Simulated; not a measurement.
Consider the formal exchange of groups at a B–C bond: `BC=C1CC1` + `CN([SiH3])[SiH3]` → `BN([SiH3])[SiH3]` + `CC=C1CC1`.

Calculated with an electronic-structure code (gas phase, PBE0-D4/def2-TZVP geometries, no zero-point term in ΔE). CBS: MP2 limit from def2 TZ/QZ plus the TZ coupled-cluster correction, frozen cores. DFT in def2-TZVPP.

```
 level  ΔE (eV)
   PBE    -1.45
r2SCAN    -1.46
```

(1) What does CCSD(T)/CBS give? (An estimate is asked.)

Largest T1 diagnostic among the species: 0.013.

## Answers

(1) The calculation gave: -1.51 eV. The listed levels differ from it by 0.06, 0.05 eV.

In def2-TZVPP, CCSD(T) changes the Hartree–Fock value by −0.08 eV (the triples alone add −0.00 eV) and MP2 changes it by −0.09 eV.

CCSD(T)/CBS has its own doubt, a few kJ/mol and more with outer-core shells, so smaller differences from it don't rank the levels.

Wall-clock times of runs on species here: PBE0-D4/def2-TZVP vibrational analysis (2 runs), 2.6 to 3.5 min each. They ran on 4 threads of Arm Neoverse N1 or Intel Xeon Platinum 8488C. Shared hosts; development build.
